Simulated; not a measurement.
An input meant for trans-NiCl2(en)2 (C4H16Cl2N4Ni) (charge 0, triplet).

```yaml
crystal:
  periodic: [false, false, false]
  atoms:
    - {symbol: C, position_ang: [2.447551, 1.478576, -0.348843]}
    - {symbol: C, position_ang: [1.489571, 2.442447, 0.336821]}
    - {symbol: C, position_ang: [-2.449525, -1.478465, -0.333860]}
    - {symbol: C, position_ang: [-1.487480, -2.442569, 0.345762]}
    - {symbol: Cl, position_ang: [0.005741, 0.000090, 2.393549]}
    - {symbol: Cl, position_ang: [-0.006012, 0.000045, -2.393281]}
    - {symbol: N, position_ang: [2.100923, 0.109560, 0.041556]}
    - {symbol: N, position_ang: [0.118034, 2.100407, -0.048669]}
    - {symbol: N, position_ang: [-2.100661, -0.109586, 0.054904]}
    - {symbol: N, position_ang: [-0.118310, -2.100263, -0.047745]}
    - {symbol: Ni, position_ang: [-0.000015, 0.000110, 0.000125]}
    - {symbol: H, position_ang: [2.332376, -0.076974, 1.021755]}
    - {symbol: H, position_ang: [2.568907, -0.570392, -0.557788]}
    - {symbol: H, position_ang: [3.493122, 1.751989, -0.110356]}
    - {symbol: H, position_ang: [2.312237, 1.541436, -1.441987]}
    - {symbol: H, position_ang: [1.555057, 2.310052, 1.430169]}
    - {symbol: H, position_ang: [1.766650, 3.486186, 0.094548]}
    - {symbol: H, position_ang: [-0.070101, 2.329371, -1.029162]}
    - {symbol: H, position_ang: [-0.558310, 2.573306, 0.550909]}
    - {symbol: H, position_ang: [-2.324963, 0.076048, 1.036981]}
    - {symbol: H, position_ang: [-2.573441, 0.570637, -0.540374]}
    - {symbol: H, position_ang: [-3.493612, -1.752062, -0.089148]}
    - {symbol: H, position_ang: [-2.320845, -1.541071, -1.427823]}
    - {symbol: H, position_ang: [-1.546507, -2.310592, 1.439533]}
    - {symbol: H, position_ang: [-1.765939, -3.486226, 0.104706]}
    - {symbol: H, position_ang: [0.063929, -2.328355, -1.029567]}
    - {symbol: H, position_ang: [0.561634, -2.573694, 0.547305]}
basis:
  gaussian: {orbitals: def2-TZVP, fitting: {mean_field: def2-universal-jkfit}, final_grid: {core_spheres: 20, valence_spheres: 16, degree: 47}}
magnetization: {spin_polarized: true, initial_magnetization: 6}
hamiltonian: {xc: {name: r2SCAN}}
scf: {omitted_lower_state_checks: [starts]}
output: {forces: true}
```

```sh
$ dft run in.yaml --threads 2 --pin off --events-out ev --progress --plain --max-ram 32768MiB --backend cuda --devices 0, --max-vram 18GiB
```

Shortened log:

```
Functional definition: r2SCAN
1416 factors; integrals over basis functions are off by at most 4.0e-1 eV
mean field evaluation 1: about -76411.0168 eV, gradient 9.0e1 eV
mean field evaluation 2: about -76277.1455 eV, gradient 1.9e2 eV
mean field evaluation 4: about -76439.9316 eV, gradient 5.2e1 eV
mean field evaluation 8: about -76444.1570 eV, gradient 4.5e1 eV
mean field evaluation 16: about -76448.9580 eV, gradient 7.1e-1 eV
mean field evaluation 32: about -76448.9652 eV, gradient 1.0e-5 eV
mean field -76448.96518436 eV, -2809.4476515553 hartree, gradient 2.3e-6 eV, S^2 12.015256; 0 other end points of the search recorded, 0 dependent functions left out
reference -76448.96520641 eV, -2809.4476523659 hartree; 68, 62 occupied and 395, 401 virtual orbitals, 1416 factors
Total energy: -76448.96520641 eV, -2809.4476523659 hartree
Atom 0 at     2.447551     1.478576    -0.348843 Å, force    -0.078767     0.836893    -0.310385 eV/Å
Atom 1 at     1.489571     2.442447     0.336821 Å, force     0.838381    -0.080891     0.308557 eV/Å
Atom 2 at    -2.449525    -1.478465    -0.333860 Å, force     0.075989    -0.837846    -0.310501 eV/Å
Atom 3 at    -1.487480    -2.442569     0.345762 Å, force    -0.836341     0.081617     0.312619 eV/Å
Atom 4 at     0.005741     0.000090     2.393549 Å, force     0.001528     0.000516    -0.516202 eV/Å
Atom 5 at    -0.006012     0.000045    -2.393281 Å, force    -0.000188    -0.000292     0.515601 eV/Å
Atom 6 at     2.100923     0.109560     0.041556 Å, force    -0.294889     1.155158     0.229017 eV/Å
Atom 7 at     0.118034     2.100407    -0.048669 Å, force     1.154093    -0.299631    -0.231579 eV/Å
Atom 8 at    -2.100661    -0.109586     0.054904 Å, force     0.295640    -1.154836     0.230143 eV/Å
Atom 9 at    -0.118310    -2.100263    -0.047745 Å, force    -1.154056     0.299523    -0.227287 eV/Å
Atom 10 at    -0.000015     0.000110     0.000125 Å, force    -0.000737     0.000828     0.000167 eV/Å
Atom 11 at     2.332376    -0.076974     1.021755 Å, force     0.243334    -0.357984     0.225011 eV/Å
Atom 12 at     2.568907    -0.570392    -0.557788 Å, force     0.206113    -1.095649    -0.337676 eV/Å
Atom 13 at     3.493122     1.751989    -0.110356 Å, force    -0.228382    -0.305180     0.002184 eV/Å
Atom 14 at     2.312237     1.541436    -1.441987 Å, force     0.176307     0.026531     0.321957 eV/Å
Atom 15 at     1.555057     2.310052     1.430169 Å, force     0.026027     0.175006    -0.322288 eV/Å
Atom 16 at     1.766650     3.486186     0.094548 Å, force    -0.306471    -0.226830    -0.000707 eV/Å
Atom 17 at    -0.070101     2.329371    -1.029162 Å, force    -0.357359     0.244012    -0.223254 eV/Å
Atom 18 at    -0.558310     2.573306     0.550909 Å, force    -1.094230     0.211803     0.340730 eV/Å
Atom 19 at    -2.324963     0.076048     1.036981 Å, force    -0.242829     0.355876     0.221695 eV/Å
Atom 20 at    -2.573441     0.570637    -0.540374 Å, force    -0.206910     1.095916    -0.336825 eV/Å
Atom 21 at    -3.493612    -1.752062    -0.089148 Å, force     0.227935     0.305456     0.000636 eV/Å
Atom 22 at    -2.320845    -1.541071    -1.427823 Å, force    -0.174172    -0.025997     0.322772 eV/Å
Atom 23 at    -1.546507    -2.310592     1.439533 Å, force    -0.027718    -0.175142    -0.322469 eV/Å
Atom 24 at    -1.765939    -3.486226     0.104706 Å, force     0.306332     0.227062    -0.002392 eV/Å
Atom 25 at     0.063929    -2.328355    -1.029567 Å, force     0.354803    -0.245323    -0.223954 eV/Å
Atom 26 at     0.561634    -2.573694     0.547305 Å, force     1.096569    -0.210595     0.334430 eV/Å
Dipole moment:    -0.000177    -0.000685    -0.000038 e Å
Checks for a lower state left out: starts
```

In this input the spin is set far too high (6 unpaired electrons typed, 2 in the triplet as meant). The calculation finished and met its thresholds. The result belongs to that input, not to the species as meant.

The run behind this (27 atoms in its input) needed 23 s of wall time on one NVIDIA H100 GPU, with 2 threads of AMD EPYC 7R13. The host and GPU were shared, and the program was a development build.
